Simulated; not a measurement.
`C=[C]([GaH2])[GaH][F]` + `[AsH3]` → `[GaH2][AsH2]` + `C=[CH][GaH][F]` at 600 K and 1 bar (ligand exchange at a Ga–C bond).

Gas-phase electronic energies from the program, PBE0-D4/def2-TZVP geometries. CCSD(T)/CBS adds triple-zeta CCSD(T) − MP2 to the extrapolated MP2 energy (def2 sets, frozen cores). For As, Ga outer-core shells are correlated without core-valence functions, which leaves a few kJ/mol of doubt a bond. Scalar relativity is left out up to krypton. One conformer a species, not always the lowest.

| species | CCSD(T)/CBS energy (Eh) | H − E (kJ/mol) | S (J/(mol·K)) |
| --- | --- | --- | --- |
| `C=[C]([GaH2])[GaH][F]` | -4026.78419 | 210.8 | 490.4 |
| `[AsH3]` | -2236.79077 | 81.6 | 254.3 |
| `[GaH2][AsH2]` | -4161.33979 | 116.7 | 363.0 |
| `C=[CH][GaH][F]` | -2102.25716 | 182.6 | 395.6 |

H − E and S are ideal-gas, rigid-rotor, harmonic terms from PBE0-D4/def2-TZVP, for one conformer and one mirror image of each species. 1 Eh = 2625.50 kJ/mol, R = 8.31446 J/(mol·K).

By hand: ΔE, ΔH, ΔS and ΔG.

ΔE = (-4161.33979) + (-2102.25716) − (-4026.78419) − (-2236.79077) = -0.02199 Eh = -57.7 kJ/mol. Δ(H − E) = 116.7 + 182.6 − 210.8 − 81.6 = 6.9, so ΔH = -50.8 kJ/mol. ΔS = 363.0 + 395.6 − 490.4 − 254.3 = 13.9 J/(mol·K). ΔG = -50.8 − 600 × (13.9)/1000 = -59.1 kJ/mol.

By hand: the equilibrium constant, and the temperature at which ΔG would vanish if ΔH and ΔS stayed fixed.

log₁₀ K = −ΔG/(RT ln 10) = 5.1. ΔH and −TΔS have one sign here, so there is no such temperature.

The number of gas molecules stays the same, so ΔS is small and ΔH decides. A doubt of 5 kJ/mol in ΔE shifts log₁₀ K by 0.4 here. Other conformers and mirror images would add mixing entropy, several J/(mol·K) or more a flexible species. Modes under 60 cm⁻¹, often nearly free rotors, make the harmonic entropy too high. These are equilibria of isolated gas molecules and say nothing of rates. Largest T1 diagnostic: 0.014 (customary marks: 0.02 for closed shells, 0.045 for open ones).

Wall-clock times of runs on species here (4 to 10 atoms): PBE0-D4/def2-TZVP relaxation (4 runs), 1.4 to 24 s each on 2 to 4 threads, plus one NVIDIA H100 GPU for one of the runs; PBE0-D4/def2-TZVP vibrational analysis (4 runs), 4.7 to 62 s each on 2 to 4 threads, plus one NVIDIA H100 GPU for one of the runs. They ran on AMD EPYC 7B13 or AMD EPYC 7R13 (where recorded). Some hosts and some GPUs were shared, so the times are rough. The program was a development build.
